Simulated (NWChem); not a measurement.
System: GaNH5Cl; SMILES of its parts N.[Cl][GaH2]

The following NWChem deck was run.

```
start job
memory heap 200 mb stack 900 mb global 1100 mb
geometry units angstroms noautoz
  Ga    -0.608921    -0.392000     0.000000
  H     -1.225699    -0.737514     1.406181
  H     -1.225699    -0.737514    -1.406181
  Cl     0.534424     1.531349     0.000000
  N      1.173069    -1.600713     0.000000
  H      1.726114    -1.361341    -0.822813
  H      1.008022    -2.607140     0.000000
  H      1.726114    -1.361341     0.822813
end
basis spherical
  * library def2-tzvp
end
dft
  xc xpbe96 cpbe96
  iterations 150
  vectors input atomic output neutral.movecs
end
task dft energy
charge 1
dft
  odft
  mult 2
  vectors input atomic output cation.movecs
end
task dft energy
```

Parts of the log:

```
             Northwest Computational Chemistry Package (NWChem) 7.3.0
             --------------------------------------------------------

 CS  symmetry detected

                             Geometry "geometry" -> ""
                             -------------------------

 Output coordinates in angstroms (scale by  1.889725989 to convert to a.u.)

  No.       Tag          Charge          X              Y              Z
 ---- ---------------- ---------- -------------- -------------- --------------
    1 Ga                  31.0000    -0.55367275    -0.42123421     0.00000000
    2 H                    1.0000    -1.10432557    -0.86460369     1.40618100
    3 H                    1.0000    -1.10432557    -0.86460369    -1.40618100
    4 Cl                  17.0000     0.25353275     1.66561232     0.00000000
    5 N                    7.0000     1.40466930    -1.31642800     0.00000000
    6 H                    1.0000     1.91014820    -0.98832922    -0.82281300
    7 H                    1.0000     1.40946809    -2.33628720     0.00000000
    8 H                    1.0000     1.91014820    -0.98832922     0.82281300

 Effective nuclear repulsion energy (a.u.)     265.7247291092

      Symmetry information
      --------------------

 Group name             Cs
 Group number              2
 Group order               2
 No. of unique centers     6

  pbe96 is a nonlocal functional; adding pw91lda local functional.

                                 NWChem DFT Module
                                 -----------------

 Summary of "ao basis" -> "ao basis" (spherical)
 ------------------------------------------------------------------------------
       Tag                 Description            Shells   Functions and Types
 ---------------- ------------------------------  ------  ---------------------
 Ga                        def2-tzvp                16       48   6s5p4d1f
 H                         def2-tzvp                 4        6   3s1p
 Cl                        def2-tzvp                13       37   5s5p2d1f
 N                         def2-tzvp                11       31   5s3p2d1f

      Symmetry analysis of basis
      --------------------------

        a'         95
        a"         51

            General Information
            -------------------
          SCF calculation type: DFT
          Wavefunction type:  closed shell.
          No. of atoms     :     8
          No. of electrons :    60
           Alpha electrons :    30
            Beta electrons :    30
          Charge           :     0
          Spin multiplicity:     1
          Use of symmetry is: on ; symmetry adaption is: on
          Maximum number of iterations: 150
          AO basis - number of functions:   146
                     number of shells:    60
          Convergence on energy requested:  1.00D-06
          Convergence on density requested:  1.00D-05
          Convergence on gradient requested:  5.00D-04

              XC Information
              --------------
          PerdewBurkeErnzerhof Exchange Functional  1.000
            Perdew 1991 LDA Correlation Functional  1.000 local
           PerdewBurkeErnz. Correlation Functional  1.000 non-local

             Grid Information
             ----------------
          Grid used for XC integration:  medium
          Radial quadrature: Mura-Knowles
          Angular quadrature: Lebedev.
          Tag              B.-S. Rad. Rad. Pts. Rad. Cut. Ang. Pts.
          ---              ---------- --------- --------- ---------
          Ga                  1.30      112          10.0       590
          H                   0.35       45          11.0       434
          Cl                  1.00       88          11.0       590
          N                   0.65       49          10.0       434
          Grid pruning is: on
          Number of quadrature shells:   384
          Spatial weights used:  Erf1

      Superposition of Atomic Density Guess
      -------------------------------------

 Sum of atomic energies:       -2439.51297071

      Non-variational initial energy
      ------------------------------

 Total energy =   -2440.376479
 1-e energy   =   -3925.744728
 2-e energy   =    1219.643520
 HOMO         =      -0.344768
 LUMO         =       0.032509

      Symmetry analysis of molecular orbitals - initial
      -------------------------------------------------

  Numbering of irreducible representations:

     1 a'          2 a"

  Orbital symmetries:

     1 a'          2 a'          3 a'          4 a"          5 a'
     6 a'          7 a'          8 a'          9 a'         10 a'
    11 a"         12 a'         13 a"         14 a'         15 a'
    16 a'         17 a'         18 a"         19 a'         20 a"
    21 a'         22 a'         23 a'         24 a'         25 a"
    26 a'         27 a"         28 a'         29 a'         30 a"
    31 a'         32 a'         33 a'         34 a'         35 a"
    36 a'         37 a"         38 a"         39 a'         40 a"

   convergence    iter        energy       DeltaE   RMS-Dens  Diis-err
 ---------------- ----- ----------------- --------- --------- ---------
 d= 0,ls=0.0,diis     1  -2442.3043196353 -2.71D+03  6.21D-03  1.39D+00
 d= 0,ls=0.0,diis     2  -2442.3158662449 -1.15D-02  5.26D-03  4.18D-01
 d= 0,ls=0.0,diis     3  -2442.3342640000 -1.84D-02  2.37D-03  2.57D-01
 d= 0,ls=0.0,diis     4  -2442.3660493963 -3.18D-02  2.48D-04  6.95D-03
 d= 0,ls=0.0,diis     5  -2442.3662979726 -2.49D-04  1.31D-04  9.94D-04
  Resetting Diis
 d= 0,ls=0.0,diis     6  -2442.3663721092 -7.41D-05  2.49D-05  3.16D-05
 d= 0,ls=0.0,diis     7  -2442.3663751601 -3.05D-06  1.21D-05  1.91D-06
 d= 0,ls=0.0,diis     8  -2442.3663747740  3.86D-07  7.20D-06  5.54D-06

         Total DFT energy =    -2442.366374774012
      One electron energy =    -3927.662357937195
           Coulomb energy =     1331.082813333029
    Exchange-Corr. energy =     -111.511559279059
 Nuclear repulsion energy =      265.724729109213

 Numeric. integr. density =       60.000018859716

                  Occupations of the irreducible representations
                  ----------------------------------------------

                     irrep           alpha         beta
                     --------     --------     --------
                     a'               22.0         22.0
                     a"                8.0          8.0

                       DFT Final Molecular Orbital Analysis
                       ------------------------------------

 Vector   28  Occ=2.000000D+00  E=-2.712499D-01  Symmetry=a"
              MO Center= -5.3D-01,  2.2D-02, -8.5D-15, r^2= 3.6D+00
   Bfn.  Coefficient  Atom+Function         Bfn.  Coefficient  Atom+Function
  ----- ------------  ---------------      ----- ------------  ---------------
    77      0.284812  4 Cl pz                18      0.275873  1 Ga pz
    50      0.185300  2 H  s                 56     -0.185300  3 H  s
    80      0.177748  4 Cl pz                21      0.145893  1 Ga pz
    12     -0.134663  1 Ga pz                74      0.131961  4 Cl pz
    51      0.115319  2 H  s                 57     -0.115319  3 H  s

 Vector   29  Occ=2.000000D+00  E=-2.429033D-01  Symmetry=a'
              MO Center=  2.6D-01,  1.4D+00,  1.0D-15, r^2= 1.9D+00
   Bfn.  Coefficient  Atom+Function         Bfn.  Coefficient  Atom+Function
  ----- ------------  ---------------      ----- ------------  ---------------
    75      0.481641  4 Cl px                78      0.340767  4 Cl px
    72      0.231497  4 Cl px                66     -0.190662  4 Cl px
    76     -0.158184  4 Cl py                79     -0.109449  4 Cl py
   102     -0.101352  5 N  s                 69     -0.086526  4 Cl px
    73     -0.076606  4 Cl py               103      0.070070  5 N  px

 Vector   30  Occ=2.000000D+00  E=-2.276472D-01  Symmetry=a"
              MO Center= -1.6D-01,  8.3D-01, -3.3D-15, r^2= 3.5D+00
   Bfn.  Coefficient  Atom+Function         Bfn.  Coefficient  Atom+Function
  ----- ------------  ---------------      ----- ------------  ---------------
    77      0.440719  4 Cl pz                80      0.316223  4 Cl pz
    74      0.214166  4 Cl pz                68     -0.174716  4 Cl pz
    51     -0.170586  2 H  s                 57      0.170586  3 H  s
    18     -0.153690  1 Ga pz                50     -0.137731  2 H  s
    56      0.137731  3 H  s                 49     -0.088482  2 H  s

 Vector   31  Occ=0.000000D+00  E=-4.189736D-02  Symmetry=a'
              MO Center=  1.3D+00, -1.4D+00,  7.9D-18, r^2= 5.5D+00
   Bfn.  Coefficient  Atom+Function         Bfn.  Coefficient  Atom+Function
  ----- ------------  ---------------      ----- ------------  ---------------
   102      1.636279  5 N  s                137     -0.814258  7 H  s
   131     -0.642160  6 H  s                143     -0.642160  8 H  s
    19     -0.344569  1 Ga px               100      0.251525  5 N  s
    20      0.203986  1 Ga py                16     -0.199639  1 Ga px
    99     -0.113586  5 N  s                  6     -0.112538  1 Ga s

 Vector   32  Occ=0.000000D+00  E= 8.294570D-04  Symmetry=a'
              MO Center= -4.5D-01, -8.1D-02,  1.0D-14, r^2= 5.6D+00
   Bfn.  Coefficient  Atom+Function         Bfn.  Coefficient  Atom+Function
  ----- ------------  ---------------      ----- ------------  ---------------
    20      0.809174  1 Ga py                 6      0.495978  1 Ga s
    65     -0.458752  4 Cl s                102     -0.456737  5 N  s
     5      0.401969  1 Ga s                131      0.388936  6 H  s
   143      0.388936  8 H  s                 79      0.315149  4 Cl py
    17      0.282480  1 Ga py                51     -0.268710  2 H  s

[...]
```

Level: PBE/def2-TZVP, vertical spin-unrestricted ions. All runs use the structure optimised with B3LYP/6-31G* (spherical d).
